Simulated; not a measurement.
Results of a calculation; reference values are marked as such.
The thulium ion Tm9+, 60 electrons, occupied as [Kr] 4d10 4f10 5s2 5p1 6p1 (not the ground configuration).

Level of theory: scalar-relativistic Kohn-Sham, r2SCAN, spin-polarised, spherical densities, finite nucleus; open shells are filled with parallel spins first (spin-orbit coupling, left out, can overturn this in heavy ions); meta-GGA in the generalised Kohn-Sham scheme; Fermi nuclear charge, rms radius 5.2256 fm (a radial shooting solver on a logarithmic mesh with Libxc functionals).

Energy parts (eV):
total: -368459.36
kinetic: 400502.06
electron-nucleus: -895478.54
Hartree: 134123.24
exchange-correlation: -7606.12

Orbitals (lengths in bohr, moments of r in powers of bohr; <r^-3> diverges for s and p1/2; r(max) is where P^2 peaks):
orbital  occ.  eigenvalue (eV)      <r^2>      <r>  <r^-3>   r(max)
1s up       1        -59532.00  0.0005487  0.02001       -  0.01261
1s down     1        -59531.76  0.0005487  0.02001       -  0.01261
2s up       1        -10210.47   0.008514  0.08486       -  0.07186
2s down     1        -10210.41   0.008513  0.08486       -  0.07186
2p up       3        -9032.439   0.006947  0.07542   15130  0.05855
2p down     3        -9032.266   0.006947  0.07542   15130  0.05855
3s up       1        -2438.218    0.05569   0.2207       -   0.2030
3s down     1        -2435.350    0.05561   0.2206       -   0.2030
3p up       3        -2079.693    0.05620   0.2202    3289   0.2000
3p down     3        -2076.782    0.05610   0.2200    3295   0.1999
3d up       5        -1636.306    0.04692   0.2000   432.6   0.1635
3d down     5        -1634.033    0.04681   0.1997   433.6   0.1634
4s up       1        -622.8918     0.2773   0.4959       -   0.4638
4s down     1        -617.0517     0.2776   0.4962       -   0.4639
4p up       3        -503.8644     0.3128   0.5247   750.1   0.4845
4p down     3        -498.1169     0.3131   0.5250   747.2   0.4846
4d up       5        -344.8653     0.3653   0.5622   84.58   0.4989
4d down     5        -339.0768     0.3658   0.5626   84.24   0.4991
5s up       1        -200.8882      1.324    1.090       -    1.025
5s down     1        -195.7477      1.343    1.098       -    1.030
4f up       7        -168.4542     0.5065   0.6464   14.25   0.4814
5p up       1        -166.1408      1.615    1.202   151.4    1.122
4f down     3        -162.5248     0.5132   0.6500   14.17   0.4825
5p down     0        -161.5701      1.638    1.212   146.9    1.131
5d up       0        -120.1917      2.297    1.429   14.69    1.312
5d down     0        -116.3136      2.313    1.436   14.26    1.322
6s up       0         -97.2504      4.849    2.094       -    2.062
6s down     0         -92.7363      4.839    2.089       -    2.068
6p up       1         -84.6865      5.753    2.279   49.17    2.267

The highest occupied level is 6p up at -84.686 eV. The configuration is held as typed, so some empty levels lie below it. The spin density at the nucleus is 2.94 e/bohr^3 (1s -2.14, 2s 0.03, 3s -19.50, 4s 11.10, 5s 13.45).

The calculation behind this needed 0.3 s of wall time on one thread (processor not recorded).
